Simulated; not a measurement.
The tantalum ion Ta4+, configuration [Xe] 4f14 5d1 (the NIST ground configuration). Calculated with a radial shooting solver on a logarithmic mesh with Libxc functionals: scalar-relativistic Kohn-Sham, BLYP, spin-polarised, spherical densities, finite nucleus; open shells are filled with parallel spins first (spin-orbit coupling, left out, can overturn this in heavy ions); Fermi nuclear charge, rms radius 5.3507 fm.

Unscreened Slater integrals over Kohn-Sham orbitals (cm^-1). They are taken over the spin-up orbitals.

| integral | value |
|---|---|
| F0(5d,5d) | 113680 |
| F2(5d,5d) | 60155 |
| F4(5d,5d) | 40033 |
| F0(5d,4f) | 144800 |
| F2(5d,4f) | 35190 |
| F4(5d,4f) | 16873 |
| G1(5d,4f) | 14512 |
| G3(5d,4f) | 12415 |
| G5(5d,4f) | 9616.5 |
| F0(5d,5p) | 129280 |
| F2(5d,5p) | 64008 |
| G1(5d,5p) | 76093 |
| G3(5d,5p) | 47162 |
| F0(5d,5s) | 134470 |
| G2(5d,5s) | 48700 |
| F0(4f,4f) | 319430 |
| F2(4f,4f) | 152990 |
| F4(4f,4f) | 96221 |
| F6(4f,4f) | 69290 |
| F0(4f,5p) | 189870 |
| F2(4f,5p) | 61797 |
| G2(4f,5p) | 28593 |
| G4(4f,5p) | 22778 |
| F0(4f,5s) | 213580 |
| G3(4f,5s) | 35216 |
| F0(5p,5p) | 156140 |
| F2(5p,5p) | 84462 |
| F0(5p,5s) | 166790 |
| G1(5p,5s) | 111470 |
| F0(5s,5s) | 180720 |

Derived for the open shells (J is the average intra-shell exchange parameter used in DFT+U). 5d: Racah B = F2/49 - 5 F4/441 = 773.8 cm^-1, C = 35 F4/441 = 3177 cm^-1, C/B = 4.11, F4/F2 = 0.666, J = (F2 + F4)/14 = 7156 cm^-1.

Run time: the run behind this took 0.33 s of wall time on one thread (processor not recorded).
